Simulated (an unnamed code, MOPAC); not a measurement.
System: C₃H₆O (charge 0, singlet). SMILES: CCC=O

Atoms: C1, C2, C3, O4, H5, H6, H7, H8, H9, H10. Bonds: C1-C2, C1-H5, C1-H6, C1-H7, C2-C3, C2-H8, C2-H9, C3-O4, C3-H10.

Bond lengths (Å) and angles (degrees) optimised at AM1 with MOPAC; PM6 with MOPAC; PM7 with MOPAC; HF/STO-3G with the unnamed code; PBE/6-31G* with the unnamed code; B3LYP/6-31G* with the unnamed code, each started from the B3LYP-D3(BJ)/def2-TZVP structure (unnamed code) of the last column. A row stands for all coordinates that are equal there; 11 of 17 kinds are shown. 6-31G* holds six Cartesian d functions. No wavenumbers were computed at HF/STO-3G, PBE/6-31G*, so these may be saddle points.

```tsv
coordinate	AM1	PM6	PM7	HF/STO-3G	PBE/6-31G*	B3LYP/6-31G*	B3LYP-D3(BJ)/def2-TZVP
C1-C2	1.505	1.522	1.524	1.539	1.527	1.527	1.521
C1-H5	1.117	1.095 to 1.099	1.095 to 1.099	1.086	1.102	1.094	1.090
C2-C3	1.497	1.513	1.507	1.542	1.514	1.512	1.505
C2-H8	1.124	1.110	1.110	1.090	1.110	1.101	1.097
C3-O4	1.231	1.209	1.205	1.217	1.221	1.211	1.204
C3-H10	1.115	1.104	1.098	1.105	1.126	1.115	1.112
C1-C2-C3	113.4	112.8	111.6	112.8	113.9	113.9	114.5
C2-C3-O4	124.4	124.1	122.9	124.5	124.7	124.8	124.9
C2-C1-H5	110.4	111.2	111.3	110.6	110.8	110.9	110.9
C2-C1-H7	110.3	111.7	111.8	110.4	111.0	110.8	110.7
C1-C2-H8	110.0	110.1	110.3	110.4	111.9	111.7	111.8
```

A range marks coordinates that this level makes unequal.

Mean signed difference of all 9 bond lengths from B3LYP-D3(BJ)/def2-TZVP: AM1 0.016 Å, PM6 0.006 Å, PM7 0.004 Å, HF/STO-3G 0.004 Å, PBE/6-31G* 0.012 Å, B3LYP/6-31G* 0.005 Å.
